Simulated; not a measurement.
A set of 12 reactions (redistribution), with CCSD(T)/CBS values in kJ/mol:

```json
{"reaction": "`N[SiH2]C(N)[SiH3]` + `Cl[SiH2][O][SnH3]` → `N[SiH2][O][SnH3]` + `NC([SiH3])[SiH2]Cl`", "ΔE": "-2.8"}
{"reaction": "`NC[SiH](N)O` + `CB(C)N` → `N[SiH](N)O` + `CB(C)CN`", "ΔE": "54.2"}
{"reaction": "`F[CH2][GaH][F]` + `O[BH][GaH2]` → `[F][GaH][GaH2]` + `OBCF`", "ΔE": "-88.9"}
{"reaction": "`[CH3][AlH][B](F)[GeH3]` + `[OH][SnH2][Cl]` → `F[B](Cl)[GeH3]` + `[CH3][AlH][SnH2][OH]`", "ΔE": "-87.9"}
{"reaction": "`[OH][GeH]([OH])[SiH3]` + `FB(S)O[SiH3]` → `[OH][GeH]([SiH3])[SH]` + `OB(F)O[SiH3]`", "ΔE": "-92.9"}
{"reaction": "`ClBB[SeH]` + `C[O][Ge]([F])([F])[F]` → `C[O][Ge]([F])([F])[SeH]` + `FBBCl`", "ΔE": "-36.2"}
{"reaction": "`FC([SiH3])[SiH2]S` + `FBOCF` → `FCOB[SiH2]S` + `FC(F)[SiH3]`", "ΔE": "227.9"}
{"reaction": "`CC([SeH])=C=N` + `[CH3][Al]([OH])[SiH3]` → `[CH3][Al]([OH])[SeH]` + `CC([SiH3])=C=N`", "ΔE": "-177.8"}
{"reaction": "`N[Si@H](F)S[Si@@H](N)Cl` + `CN[SiH](N)F` → `N[Si@H](F)N[Si@H](N)F` + `CS[SiH](N)Cl`", "ΔE": "-41.1"}
{"reaction": "`[OH][Al]([OH])[SiH3]` + `C[NH][SnH2][NH]C` → `C[NH][Al]([OH])[OH]` + `C[NH][SnH2][SiH3]`", "ΔE": "-99.1"}
{"reaction": "`F[CH2][GaH][F]` + `B[Se][SiH2]C` → `[CH3][GaH][CH2]F` + `B[Se][SiH2]F`", "ΔE": "-23.2"}
{"reaction": "`BOB(N)Cl` + `N[SiH2]CF` → `NB(Cl)CF` + `BO[SiH2]N`", "ΔE": "-20.6"}
```

Program: an electronic-structure code. Geometries: PBE0-D4/def2-TZVP. ΔE: electronic, gas phase. CCSD(T)/CBS adds triple-zeta CCSD(T) − MP2 to the extrapolated MP2 energy (def2 sets, frozen cores). DFT in def2-TZVPP. B3LYP here is the variant with VWN-RPA as its local correlation; programs differ in this. Elements past krypton have def2 core potentials. For Ga, Ge, Se, Sn outer-core shells are correlated without core-valence functions, which leaves a few kJ/mol of doubt a bond. Scalar relativity is left out up to krypton. Each species was taken in one conformer, which may not be the lowest.

(1) Give the mean, mean absolute and largest difference (level minus CCSD(T)/CBS, kJ/mol) for: r2SCAN-D4, PBE0-D4, B3LYP-D4, ωB97M-V, r2SCAN, PBE0, B3LYP, HF/def2-TZVPP, MP2/def2-TZVPP, CCSD/def2-TZVPP, HF/def2-QZVPP, SCS-MP2/def2-QZVPP, HF/CBS(def2), MP2/CBS(def2). (Estimate.)

The largest T1 diagnostic in the set is 0.014, for `[F][GaH][GaH2]` (customary mark 0.02).

CCSD(T)/CBS is a level of theory with its own doubt, and the functionals carry their triple-zeta basis error, so these figures describe this set and don't rank the functionals.

Answers

(1) The calculation gave: 
| level | mean | mean absolute | largest |
| --- | --- | --- | --- |
| r2SCAN-D4 | 0.2 | 3.6 | 9.5 |
| PBE0-D4 | 0.9 | 5.4 | 11.2 |
| B3LYP-D4 | -0.3 | 4.3 | -10.0 |
| ωB97M-V | -0.9 | 2.8 | -7.1 |
| r2SCAN | 0.1 | 3.7 | 9.1 |
| PBE0 | 0.6 | 5.6 | -13.5 |
| B3LYP | -0.8 | 5.0 | -11.0 |
| HF/def2-TZVPP | -3.9 | 7.2 | -16.2 |
| MP2/def2-TZVPP | 0.0 | 3.9 | -11.4 |
| CCSD/def2-TZVPP | 0.1 | 1.9 | 4.3 |
| HF/def2-QZVPP | -3.7 | 7.1 | -16.6 |
| SCS-MP2/def2-QZVPP | 0.1 | 2.1 | 5.2 |
| HF/CBS(def2) | -3.7 | 7.1 | -16.7 |
| MP2/CBS(def2) | -1.1 | 3.5 | 12.6 |

Wall times of runs on species here (6 to 15 atoms): PBE0-D4/def2-TZVPP single point (47 runs), 0.7 to 24 s each on 2 to 4 threads, plus one NVIDIA H100 GPU for 6 of the runs; r2SCAN-D4/def2-TZVPP single point (47 runs), 1.2 to 21 s each on 2 to 4 threads, plus one NVIDIA H100 GPU for 6 of the runs; B97M-V/def2-TZVPP single point (27 runs), 2.2 to 41 s each on 2 to 4 threads; MP2/def2-QZVPP single point (47 runs), 3.5 s to 1.8 min each on 2 to 4 threads, plus one NVIDIA H100 GPU for 7 of the runs; PBE0-D4/def2-TZVP relaxation (47 runs), 7.5 s to 3 min each on 2 to 4 threads, plus one NVIDIA H100 GPU for 7 of the runs; PBE0-D4/def2-TZVP vibrational analysis (26 runs), 21 s to 4.2 min each on 2 to 4 threads. They ran on various AMD EPYC, Arm Neoverse and Intel Xeon processors (where recorded). Some hosts and some GPUs were shared, and the program was a development build.
